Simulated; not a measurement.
Effect of the nuclear size on neutral radium, [Rn] 7s2. Method: Dirac Kohn-Sham, exchange-only LDA, spin-unpolarised, spherical densities, finite nucleus; Fermi nuclear charge, rms radius 5.7211 fm; computed with a radial shooting solver on a logarithmic mesh with Libxc functionals. The rms radius is varied about that value; shifts are against it.

| rms radius (fm) | total energy shift (eV) | density at nucleus (e/bohr^3) | 1s1/2 shift (meV) | 2s1/2 shift (meV) | 5p1/2 shift (meV) | 6s1/2 shift (meV) | 6p1/2 shift (meV) | 7s1/2 shift (meV) | 7p1/2 (empty) shift (meV) |
|---|---|---|---|---|---|---|---|---|---|
| 5.0517 | -53.9 | 4.704e+06 | -21100 | -3410 | 0.509 | -7.53 | 1.21 | -0.347 | 0.347 |
| 5.4465 | -22.5 | 4.527e+06 | -8820 | -1420 | 0.211 | -3.14 | 0.505 | -0.145 | 0.145 |
| 5.7211 | 0 | 4.415e+06 | 0.000 | 0.000 | 0.000 | 0.000 | 0.000 | 0.000 | 0.000 |
| 6.0472 | 27.4 | 4.292e+06 | 10700 | 1730 | -0.253 | 3.83 | -0.615 | 0.176 | -0.177 |
| 6.7452 | 88.5 | 4.059e+06 | 34700 | 5600 | -0.803 | 12.4 | -1.98 | 0.569 | -0.570 |

Slopes of the eigenvalues against <r^2> in GHz/fm^2, as finite differences over the two radii next to the reference (eigenvalue slopes, not the field-shift constants of lines): 1s1/2 685000, 2s1/2 111000, 5p1/2 -16.2, 6s1/2 244, 6p1/2 -39.2, 7s1/2 11.2, 7p1/2 (empty) -11.3.

Cost: 5 timed runs behind this needed 0.14 to 0.15 s of wall time each (median 0.14 s), on one thread (processor not recorded).
